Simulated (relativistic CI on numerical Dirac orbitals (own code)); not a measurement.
## Hs63+: sensitivity of the levels to the model

Base calculation: Dirac-Coulomb-Breit CI, KLI orbitals optimised for each configuration, model QED (radiative potential, 1s self-energy scaled to tabulated hydrogen-like ionisation energies), unscaled Slater integrals.

Configuration list (outside the closed core [Ar] 3d10): 4s2.4p6.4d9, 4s2.4p6.4d8.4f, 4s2.4p5.4d10, 4s2.4p5.4d9.4f, 4s.4p6.4d10, 4s.4p6.4d9.4f, 4s2.4p6.4d8.5s, 4s2.4p6.4d7.4f.5s, 4s2.4p6.4d8.5p, 4s2.4p5.4d9.5s, 4s2.4p6.4d8.5f, 4s2.4p6.4d7.5s.5p, 4p6.4d10.4f, 4s2.4p5.4d9.5d, 4s2.4p6.4d8.6p, 4p6.4d10.5p, 4p6.4d9.4f2, 4p6.4d8.4f3, 4p5.4d10.4f2, 4p5.4d9.4f3, 4p6.4d8.4f2.5s, 4s2.4p6.4d7.5s2, 4s2.4p6.4d6.4f.5s2, 4s2.4p5.4d7.4f.5s2, 4s.4p6.4d7.4f.5s2, 4p6.4d10.5s, 4p5.4d10.4f.5s. Double excitations out of closed p, d and f shells are left out; levels of such configurations are missing from the list, as are those of other unlisted configurations, and high levels can miss mixing partners. These lack a partner that the ground configuration has and come out too high: 4s2.4p6.4d8.5p, 4s2.4p5.4d9.5s, 4s2.4p6.4d8.5f, 4s2.4p5.4d9.5d, 4s2.4p6.4d8.6p.

The lowest level and the first level of each name with at least 55 % of one term (blank where a level has no safe partner in the second run):

```tsv
Level	Base (eV)	Shift (eV)
4s2.4p6.4d9 2D_5/2	0.000	0.000
4s2.4p6.4d9 2D_3/2	125.993	-0.097
4s2.4p6.4d8.4f 4I°_15/2	397.971	+0.898
4s2.4p6.4d8.4f 4H°_13/2	402.089	+0.544
4s2.4p5.4d10 2P°_3/2	452.739	+1.667
4s2.4p6.4d8.4f 4F°_3/2	478.178	+1.655
4s2.4p6.4d8.4f 4I°_11/2	486.025	+0.755
4s2.4p6.4d8.4f 2K°_13/2	489.934	+0.331
4s2.4p6.4d8.4f 2I°_11/2	504.822	-1.120
4s2.4p6.4d8.4f 4I°_13/2	523.908	+0.817
4s2.4p6.4d8.4f 2K°_15/2	528.201	+0.336
```

At this charge energies of transitions that change n are usually good to better than 1 %, and those within a shell (Δn = 0) to a few per cent.

Problem. One thing was changed in a second run, which moved the levels as shown. Which?
A. QED terms removed
B. valence Slater integrals scaled by 0.9
C. configuration mixing switched off
D. Breit term removed

Solution. B. Valence Slater integrals scaled by 0.9. Scaling acts on the splittings between terms and on the mixing, and leaves the fine structure of pure LS terms nearly alone; in jj coupling it moves the levels of one term differently.

LS names give the leading component of a level, which can be under half, so a name can repeat, a term be missing and a line seem to break the LS rules.

Cost: two timed runs behind this needed 17 s of wall time each, on one thread of Arm Neoverse N1. The hosts were shared, so the times are rough.
